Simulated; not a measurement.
Wavefunction ladder for `B[SiH2]CCl`

| atom | x (Å) | y (Å) | z (Å) |
| --- | --- | --- | --- |
| B1 | 1.464 | 0.483 | 0.082 |
| Si2 | -0.060 | -0.628 | 0.795 |
| C3 | -1.218 | 0.047 | -0.575 |
| Cl4 | 0.092 | 0.704 | -1.655 |
| H5 | 1.540 | 1.623 | 0.441 |
| H6 | 2.438 | -0.010 | -0.406 |
| H7 | 0.021 | -2.108 | 0.636 |
| H8 | -0.641 | -0.361 | 2.142 |
| H9 | -1.831 | 0.901 | -0.291 |
| H10 | -1.805 | -0.651 | -1.169 |

Total charge 0; spin multiplicity 1. The geometry is a stationary point of PBE0-D4/def2-TZVP. It is one conformer, not always the lowest. Frozen core, restricted reference, the Gaussian-basis code of the program. CBS rows extrapolate triple and quadruple zeta; past MP2 they add the triple-zeta difference.

```json
{"basis": "def2-SVP", "HF (Eh)": "-814.13965", "MP2 corr.": "-0.46826", "CCSD corr.": "-0.52832", "(T)": "?", "CCSD(T) total": "?"}
{"basis": "def2-TZVPP", "HF (Eh)": "-814.47412", "MP2 corr.": "?", "CCSD corr.": "?", "(T)": "-0.02773", "CCSD(T) total": "?"}
{"basis": "def2-QZVPP", "HF (Eh)": "-814.49883", "MP2 corr.": "?", "CCSD corr.": "–", "(T)": "–", "CCSD(T) total": "–"}
{"basis": "CBS(def2)", "HF (Eh)": "-814.50223", "MP2 corr.": "-0.68344", "CCSD corr.": "-0.74153", "(T)": "as TZ", "CCSD(T) total": "-815.27149"}
```

Q: Fill in the withheld values. (An estimate is asked.)

A: the program gave: def2-SVP (T): -0.01524; def2-SVP CCSD(T) total: -814.68321; def2-TZVPP MP2 corr.: -0.60265; def2-TZVPP CCSD corr.: -0.66073; def2-TZVPP CCSD(T) total: -815.16258; def2-QZVPP MP2 corr.: -0.64906.

Wall times of runs on this molecule (10 atoms): PBE0-D4/def2-SVP single point, 1.3 s; CCSD(T)/def2-SVP single point, 3.5 s; PBE0-D4/def2-QZVPP single point, 13 s; MP2/def2-QZVPP single point, 30 s; CCSD(T)/def2-TZVPP single point, 1.9 min; PBE0-D4/def2-TZVP vibrational analysis, 2.9 min. They ran on 2 threads of Arm Neoverse V2. The hosts were shared with other jobs. The program was a development build.
